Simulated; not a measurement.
All-electron atom: the fermium ion Fm37+ in [Kr] 4d10 4f14 5s2 5p1.

Method: scalar-relativistic Kohn-Sham, BLYP, spin-polarised, spherical densities, finite nucleus; open shells are filled with parallel spins first (spin-orbit coupling, left out, can overturn this in heavy ions); Fermi nuclear charge, rms radius 5.89 fm (estimated from 0.836 A^(1/3) + 0.57 fm); computed with a radial shooting solver on a logarithmic mesh with Libxc functionals.

Energy parts (hartree):
part                       energy
total                 -34023.6868
kinetic                41707.7760
electron-nucleus      -84680.7231
Hartree                 9451.2457
exchange-correlation    -501.9853

Orbitals (lengths in bohr, moments of r in powers of bohr; <r^-3> diverges for s and p1/2; r(90%) holds 90 % of the orbital's charge):
orbital,occ.,eigenvalue (hartree),<1/r>,r(90%),<r^4>,<r^-3>
1s up,1,-5285.496,143.7,0.0224,1.239e-07,-
1s down,1,-5285.479,143.7,0.0224,1.239e-07,-
2s up,1,-1058.091,33.96,0.0789,0.00001621,-
2s down,1,-1058.082,33.96,0.0789,0.00001621,-
2p up,3,-859.6039,26.92,0.0789,0.00001620,68400
2p down,3,-859.5910,26.92,0.0789,0.00001621,68400
3s up,1,-306.7904,12.42,0.191,0.0005665,-
3s down,1,-306.7801,12.42,0.191,0.0005665,-
3p up,3,-252.6439,10.48,0.204,0.0007229,17230
3p down,3,-252.6328,10.48,0.204,0.0007229,17230
3d up,5,-211.7249,9.619,0.192,0.0005630,1762
3d down,5,-211.7141,9.619,0.192,0.0005629,1762
4s up,1,-112.8107,5.499,0.395,0.01059,-
4s down,1,-112.7920,5.499,0.395,0.01058,-
4p up,3,-94.93916,4.739,0.432,0.01505,4864
4p down,3,-94.91821,4.740,0.432,0.01503,4866
4d up,5,-79.19185,4.300,0.452,0.01772,467.0
4d down,5,-79.16795,4.301,0.452,0.01768,467.4
4f up,7,-63.47875,3.986,0.446,0.01624,110.2
4f down,7,-63.45498,3.988,0.445,0.01617,110.4
5s up,1,-55.28994,2.777,0.728,0.1257,-
5s down,1,-55.16751,2.782,0.728,0.1254,-
5p up,1,-48.56306,2.465,0.795,0.1782,1663
5p down,0,-48.42747,2.467,0.796,0.1783,1667
5d up,0,-42.10482,2.245,0.855,0.2352,159.6
5d down,0,-41.96938,2.244,0.856,0.2361,159.6
6s up,0,-33.29464,1.681,1.18,0.8778,-
6s down,0,-33.25658,1.671,1.18,0.8897,-

The highest occupied level is 5p up at -1321.5 eV. Summed over all electrons, <r^2> = 4.602 bohr^2, which gives a Langevin (diamagnetic) susceptibility term of -3.64 x 10^-6 cm^3/mol. Spin moment in Bohr magnetons: 1. The density falls to 0.001 e/bohr^3 at r = 1.21 bohr. The electron density at the nucleus is 1.369e+07 e/bohr^3 (large components only). For comparison, the ionisation energy in NIST's Atomic Spectra Database is 1420 eV (theoretical). In exact Kohn-Sham theory the highest level is minus the ionisation energy, but local and semilocal functionals leave it too shallow, through self-interaction and a potential that decays too fast; potentials with the right tail come closer.

Cost: the calculation behind this needed 0.34 s on one thread (processor not recorded).
